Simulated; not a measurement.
Reactions of C2H9OPSi (`CC[SiH2]PO`).

Computed with an electronic-structure code on PBE0-D4/def2-TZVP structures; ΔE is electronic, products minus reactants. CBS: MP2 limit from def2 TZ/QZ plus the TZ coupled-cluster correction, frozen cores. This one scheme is used for every species, atoms too. DFT in def2-TZVPP. Open shells (•) are unrestricted, without spin–orbit coupling. Spin–orbit coupling would lower the free atoms: a little for C, O, Si. def2 core potentials past Kr. For In, Se outer-core shells are correlated without core-valence functions, so the limit isn't a true one: a few kJ/mol of doubt a bond, and 10 to 20 or more in all where bonds break to atoms. Scalar relativity is left out up to krypton. One conformer a species, not always the lowest.

```
                                            reaction  MP2/CBS(def2) (kcal/mol)  B2PLYP (kcal/mol)
          `CC[SiH2]PO` → 2 C• + 9 H• + O• + P• + Si•                    1171.4             1150.5
             `CC[SiH2]PO` + H₂O → `OPO` + `CC[SiH3]`                      -5.6               -8.7
               `CC[SiH2]PO` + H₂ → `OP[SiH3]` + `CC`                      -4.0               -8.2
`CC[SiH2]PO` + `[InH3]` → `O[PH][InH2]` + `CC[SiH3]`                      -7.1               -7.3
  `CC[SiH2]PO` + `FB[SeH]` → `CC[Se]BF` + `OP[SiH3]`                       7.2                6.9
                         `CC[SiH2]PO` → `COC[SiH2]P`                      30.0               26.4
             `CC[SiH2]PO` + H₂S → `OPS` + `CC[SiH3]`                      -5.8               -6.1
               `CC[SiH2]PO` + H₂ → `CC[SiH2]P` + H₂O                     -11.7              -11.3
```

Task: Give the CCSD(T)/CBS values in the same order. (Best estimate.)

Result: The calculation gave: 1165.9, -5.6, -5.6, -6.5, 7.4, 27.9, -4.7, -12.1 kcal/mol.

Largest T1 diagnostic: 0.015, for `O[PH][InH2]`.

Wall times of runs on species here (2 to 14 atoms): PBE0-D4/def2-TZVPP single point (15 runs), 0.05 to 3.6 s each; PBE0-D4/def2-TZVP relaxation (15 runs), 0.15 to 54 s each; CCSD(T)/def2-TZVPP single point (15 runs), 0.1 s to 11 min each; PBE0-D4/def2-TZVP vibrational analysis (12 runs), 0.15 s to 2.8 min each. They ran on 2 to 4 threads of various AMD EPYC, Arm Neoverse and Intel Xeon processors (where recorded). Some hosts were shared, and the program was a development build.
